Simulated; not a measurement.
Values are calculated unless marked as measured or tabulated.
All-electron atom: Rf70+ in [Ar] 3d10 4s2 4p4.

Level of theory: scalar-relativistic Kohn-Sham, PBE, spin-polarised, spherical densities, finite nucleus; open shells are filled with parallel spins first (spin-orbit coupling, left out, can overturn this in heavy ions); Fermi nuclear charge, rms radius 5.95 fm (estimated from 0.836 A^(1/3) + 0.57 fm) (a radial shooting solver on a logarithmic mesh with Libxc functionals).

Energy parts (hartree):
| part | energy |
|---|---|
| total | -33965.0922 |
| kinetic | 43529.5444 |
| electron-nucleus | -82209.5129 |
| Hartree | 5117.9084 |
| exchange-correlation | -403.0321 |

Orbitals (lengths in bohr, moments of r in powers of bohr; <r^-3> diverges for s and p1/2):
orbital  occ.  eigenvalue (hartree)  <r^-3>
1s up       1             -5964.478       -
1s down     1             -5964.345       -
2s up       1             -1307.949       -
2s down     1             -1307.873       -
2p up       3             -1066.674   81950
2p down     3             -1066.565   81940
3s up       1             -460.3751       -
3s down     1             -460.2647       -
3p up       3             -394.2108   21780
3p down     3             -394.0882   21780
3d up       5             -349.4904    2136
3d down     5             -349.3758    2137
4s up       1             -223.9791       -
4s down     1             -223.4588       -
4p up       3             -199.4305    7861
4p down     1             -198.8999    7865
4d up       0             -181.5892   773.3
4d down     0             -181.0900   774.6
5s up       0             -131.8668       -
5s down     0             -131.6354       -
5p up       0             -120.3559    3687
5p down     0             -120.1356    3686

The highest occupied level is 4p down at -5412.3 eV. For comparison, the ionisation energy in NIST's Atomic Spectra Database is 5300 eV (theoretical). In exact Kohn-Sham theory the highest level is minus the ionisation energy, but local and semilocal functionals leave it too shallow, through self-interaction and a potential that decays too fast; potentials with the right tail come closer. The electron density at the nucleus is 1.952e+07 e/bohr^3 (large components only). Spin moment in Bohr magnetons: 2.

Timing: the calculation behind this needed 0.17 s of wall time on one thread (processor not recorded).
